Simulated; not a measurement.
Reaction (substitution at a C–Si bond): `C[SiH2][AlH][S][AlH2]` + `[NH2][GeH]([F])[Cl]` → `C[NH][GeH]([F])[Cl]` + `[AlH2][S][AlH][SiH3]`

Isolated molecules relaxed with PBE0-D4/def2-TZVP; ΔE leaves out vibrations. CCSD(T)/CBS is the MP2 limit (def2-TZVPP, def2-QZVPP) plus CCSD(T) − MP2 in def2-TZVPP, frozen cores. Functionals use def2-TZVPP. For Ge outer-core shells are correlated without core-valence functions, which leaves a few kJ/mol of doubt a bond. Scalar relativity is left out up to krypton. Each species was taken in one conformer, which may not be the lowest. Close contacts that the SMILES don't draw, and that count in the energies: H···Al 2.01 Å in `[AlH2][S][AlH][SiH3]`.

```csv
level,ΔE (kJ/mol)
r2SCANh-D4,68.1
ωB97X-V,69.4
ωB97M-V,70.9
B2PLYP,75.4
r2SCANh,68.2
RPA@PBE/def2-TZVPP,66.0
HF/def2-QZVPP,82.3
CCSD/CBS(def2),74.5
```

**Question.** What does CCSD(T)/CBS give? (An estimate is asked.)

**Answer.** The calculation gave: +72.2 kJ/mol. The listed levels differ from it by -4.1, -2.8, -1.3, 3.2, -4.0, -6.2, 10.1, 2.3 kJ/mol.

Largest T1 diagnostic among the species: 0.013.

Leaving LDA and LC-ωPBE aside and taking each functional with its dispersion term where it has one, the values, not all of them listed here, spread over 14.0 kJ/mol, from revPBE-D4 to B2PLYP. LDA lies −11.8 kJ/mol from PBE without D4. At CCSD(T), def2-SVP lies −13.4 kJ/mol from the extrapolated value and def2-TZVPP −1.3 kJ/mol. In def2-TZVPP, CCSD(T) changes the Hartree–Fock value by −11.8 kJ/mol (the triples alone add −2.3 kJ/mol) and MP2 changes it by −7.5 kJ/mol.

CCSD(T)/CBS has its own doubt, a few kJ/mol and more with outer-core shells, so smaller differences from it don't rank the levels.

Wall-clock times of runs on species here (7 to 13 atoms): revPBE-D4/def2-TZVPP single point (4 runs), 3.3 to 5.5 s each on 2 to 4 threads; CCSD(T)/def2-TZVPP single point (4 runs), 6.5 s to 13 min each on 2 to 4 threads, plus one NVIDIA H100 GPU for one of the runs. They ran on AMD EPYC 7R13 or Arm Neoverse V1 (where recorded). Some hosts and some GPUs were shared, so the times are rough. The program was a development build.
